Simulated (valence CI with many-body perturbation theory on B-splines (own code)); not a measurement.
Results of a calculation; reference values are marked as such.
# Og¹⁰⁴⁺: what each term of the Hamiltonian does

Method: configuration interaction combined with many-body perturbation theory (CI+MBPT): four valence electrons over a frozen Dirac-Fock core [Ne], a basis of 11 s, 11 p, 9 d, 7 f, 5 g, 2 h, 1 i functions for each j, with the one-electron correlation potential Σ1 (screened to all orders), the two-electron term Σ2, the three-electron term Σ3, Breit, model QED; selected single and double excitations, second order for the rest (own B-spline code, finite nucleus).

The last digits are not significant, and no measured levels were compared; by estimate large intervals hold to a few tenths of a per cent, small ones and those within an open d or f shell to about a per cent. The start configuration was taken from a lighter ion of the sequence.

Each rung adds one term. CI alone is the Dirac-Coulomb CI over the frozen core; QED comes last and gives the full result, which names the levels. Energies are above (3s^2 3p1/2^2) J=0 on the same rung, in × 10³ cm⁻¹.

Levels are named by their leading jj configuration (3d3/2^4 stands for four electrons in 3d with j = 3/2), which in mixed levels can hold well under half, so a name can repeat and another be missing. Letters in brackets count levels of one name in rising energy.

```
                         Level  CI alone   + Σ1   + Σ2   + Σ3  + Breit   Full
        (3s^2 3p1/2 3p3/2) J=1     33228  33236  33242  33242    32862  32854
        (3s^2 3p1/2 3p3/2) J=2     33349  33357  33362  33362    32962  32954
        (3s 3p1/2^2 3p3/2) J=2     35830  35833  35837  35838    35670  35493
        (3s 3p1/2^2 3p3/2) J=1     36186  36189  36191  36191    35998  35842
        (3s^2 3p1/2 3d3/2) J=2     36524  36529  36532  36530    36135  36057
        (3s^2 3p1/2 3d3/2) J=1     37279  37283  37278  37275    36943  36844
        (3s 3p1/2^2 3d3/2) J=1     39170  39169  39169  39167    39034  38787
        (3s 3p1/2^2 3d3/2) J=2     39312  39310  39311  39309    39157  38910
        (3s^2 3p1/2 3d5/2) J=2     42468  42476  42477  42474    42008  41942
        (3s^2 3p1/2 3d5/2) J=3     42544  42552  42554  42551    42054  41988
        (3s 3p1/2^2 3d5/2) J=3     45084  45087  45086  45083    44827  44591
        (3s 3p1/2^2 3d5/2) J=2     45308  45311  45309  45306    45068  44832
            (3s^2 3p3/2^2) J=2     66739  66755  66766  66765    66014  65995
            (3s^2 3p3/2^2) J=0     67015  67031  67042  67040    66314  66294
    (3s 3p1/2 3p3/2^2) J=2 [a]     68878  68889  68900  68901    68362  68179
        (3s 3p1/2 3p3/2^2) J=3     69206  69217  69226  69226    68648  68464
        (3s 3p1/2 3p3/2^2) J=0     69286  69297  69308  69308    68773  68601
    (3s 3p1/2 3p3/2^2) J=2 [b]     69554  69565  69572  69572    68970  68812
    (3s 3p1/2 3p3/2^2) J=1 [a]     69572  69583  69590  69590    69016  68850
    (3s 3p1/2 3p3/2^2) J=1 [b]     69730  69740  69745  69745    69212  69025
        (3s^2 3p3/2 3d3/2) J=3     70373  70385  70390  70387    69620  69530
        (3s^2 3p3/2 3d3/2) J=2     70466  70478  70479  70477    69784  69664
        (3s^2 3p3/2 3d3/2) J=1     70477  70489  70492  70489    69785  69676
        (3s^2 3p3/2 3d3/2) J=0     70478  70490  70493  70490    69796  69693
(3s 3p1/2 3p3/2 3d3/2) J=2 [a]     71940  71947  71956  71956    71470  71202
(3s 3p1/2 3p3/2 3d3/2) J=0 [a]     72023  72030  72040  72039    71551  71293
(3s 3p1/2 3p3/2 3d3/2) J=1 [a]     72081  72088  72097  72096    71578  71322
(3s 3p1/2 3p3/2 3d3/2) J=3 [a]     72201  72208  72217  72215    71658  71403
         (3p1/2^2 3p3/2^2) J=2     72296  72303  72307  72306    71887  71576
    (3s 3p1/2 3p3/2 3d3/2) J=4     72494  72501  72509  72507    71912  71656
         (3p1/2^2 3p3/2^2) J=0     72483  72489  72492  72492    72125  71806
```

(1) How does the ionisation energy move along the ladder, and which term matters most?

Answers

(1) CI alone 22594, + Σ1 22596, + Σ2 22597, + Σ3 22597, + Breit 22526, + QED 22517 eV. The largest step is Breit, -71 eV.

The calculation behind this took 3.8 min of wall time on one thread of Arm Neoverse V2. The host was shared, so the time is rough.
